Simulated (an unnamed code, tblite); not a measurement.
Cost and result up the ladder for `CN1C=CC(=C/C=C/c2scc[s+]2)C=C1` (27 atoms). The state is a singlet with charge 1. Geometry: PBE-D4/def2-SVP.

The unnamed code on 4 threads of Intel Xeon on a shared host; xTB runs through tblite. Times are rough, summed over both states, and most runs start from the orbitals of an earlier one. PBE0-D4/def2-TZVP serves as the yardstick here, not as an exact answer. The other state is a triplet.

The xTB rows come from tblite.

xTB has no spin-polarisation term.

| level | functions | wall time | vertical triplet (eV) | difference from PBE0-D4/def2-TZVP (eV) |
| --- | --- | --- | --- | --- |
| GFN2-xTB | 82 | - | 1.49 | 0.14 |
| GFN1-xTB | 94 | - | 1.54 | 0.19 |
| PBE-D4/def2-TZVP (with forces) | 549 | 63 s | 1.36 | 0.01 |
| PBE0-D4/def2-TZVP (with forces) | 549 | 3.7 min | 1.35 | 0.00 |
